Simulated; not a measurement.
CH5BGeO (`B1[CH2][GeH2][O]1`), relaxed with RKS PBE0-D4/def2-TZVP in the Gaussian-basis code of the program from a PBE-D4/def2-SVP geometry. The force threshold is 0.005 eV/Å; the program also tests the step.

The species carries charge 0 and has multiplicity 1.

Start:

```xyz
9

B     0.319   -1.013   -0.707
C    -0.368   -0.603    0.693
Ge    0.027    1.208    0.029
O     0.689    0.128   -1.369
H     0.521   -2.117   -1.186
H     0.167   -0.911    1.614
H    -1.441   -0.855    0.808
H     1.190    2.041    0.633
H    -1.104    2.121   -0.515
```

```csv
step,energy (eV),largest force (eV/Å),largest move (Å)
1,-60351.1056,0.719,0.000
2,-60351.1402,0.338,0.021
3,-60351.1453,0.026,0.013
4,-60351.1453,0.010,0.002
5,-60351.1453,0.006,0.001
6,-60351.1454,0.000,0.001
```

End:

```xyz
9

B     0.317   -1.005   -0.702
C    -0.366   -0.596    0.689
Ge    0.031    1.192    0.020
O     0.680    0.134   -1.350
H     0.513   -2.092   -1.169
H     0.163   -0.902    1.593
H    -1.422   -0.847    0.799
H     1.176    2.019    0.628
H    -1.093    2.098   -0.508
```

It took 30 s on 2 threads of an Arm Neoverse V1 on a shared host, with 0.39 GiB of host memory at the peak.
